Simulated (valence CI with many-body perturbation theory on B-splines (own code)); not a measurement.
Mc32+ in brief

Calculated by valence CI with perturbative core correlation (CI+MBPT): five valence electrons over a frozen Dirac-Fock core [Xe] 4f14 5d10, radial functions for each j: 7 s, 7 p, 7 d, 7 f, 4 g, 2 h, with the one-electron correlation potential Σ1 (screened to all orders), the two-electron term Σ2, the three-electron term Σ3, Breit, model QED; selected single and double excitations, second order for the rest, scaled by the run's own slope (own B-spline code, finite nucleus).

No measured spectrum was set against this ion. As an estimate, large intervals hold to a few tenths of a per cent, small ones and those within an open d or f shell to about a per cent. Among the levels kept, up to 990 cm⁻¹ of a level comes from second order outside the variational space, and about a tenth of that is noise between levels of different J, which matters for small intervals. The start configuration was taken from a lighter ion of the sequence.

Levels are named by their leading jj configuration (3d3/2^4 stands for four electrons in 3d with j = 3/2), which in mixed levels can hold well under half, so a name can repeat and another be missing.

Rates and lifetimes use the calculated energies. Strong lines usually hold to 10 to 20 %, long lifetimes can be off by a factor of two.

(1) What is the ground level?

(2) How well does LS coupling describe the low levels?

(3) Where does the other parity begin?

(4) What is the ionisation energy?

(5) Name the longest-lived excited levels whose lifetime is computed, and their main decay.

Answers

(1) (5f5/2^5) J=5/2, composition 35 % 5f5 4G° + 20 % 5f5 2F° + 18 % 5f5 6H°, g = 0.744.

(2) Among the lowest 20 levels the leading LS term, summed over configurations, holds 31 % on average. For single configurations the figures are 31 % in LS and 91 % in jj coupling. Terms mix most in the J = 9/2 level at 13.724 eV, where the leading one holds 17 %.

(3) At (5f5/2^4 6s) J=7/2, 9.141 eV.

(4) 940.4 eV.

(5) (5f5/2^3 5f7/2^2) J=21/2 at 22.024 eV lives 35.1 s, mostly by M1 to (5f5/2^3 5f7/2^2) J=19/2; (5f5/2^4 5f7/2) J=11/2 at 11.605 eV lives 212 ms, mostly by M1 to (5f5/2^4 5f7/2) J=9/2; (5f5/2^4 5f7/2) J=13/2 at 12.019 eV lives 115 ms, mostly by M1 to (5f5/2^4 5f7/2) J=15/2. The lifetime of (5f5/2^4 5f7/2) J=15/2 is too uncertain to give, and may be longer.

The run behind this took 21 min of wall time on one thread of Intel Xeon at 2.3 GHz. The host was shared with other jobs.
